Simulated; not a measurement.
Input:

Input:
```yaml
crystal:
  periodic: [false, false, false]
  atoms:
    - {symbol: Y, position_ang: [-0.35802949, 0.32833708, 0.51629710]}
    - {symbol: O, position_ang: [-1.02881411, -1.50107420, 0.27113370]}
    - {symbol: H, position_ang: [-1.66805645, -1.61059149, -0.44797125]}
    - {symbol: O, position_ang: [-0.50042158, 1.25759767, -1.20789245]}
    - {symbol: H, position_ang: [0.22914103, 1.86110751, -1.41131108]}
    - {symbol: O, position_ang: [1.54621562, 0.21124697, 0.98282137]}
    - {symbol: H, position_ang: [1.81321211, -0.61836947, 1.40504906]}
basis:
  gaussian:
    orbitals: def2-TZVP
hamiltonian:
  xc: b3lyp
  dispersion: d3bj
relax: {f_tol: 0.002, max_steps: 150}
```

Problem. Which total energy does the run end on?

Solution. -266.12466 Eh (B3LYP-D3(BJ)/def2-TZVP). The basis has 151 functions. The run takes about 50 core-seconds (a rough figure).
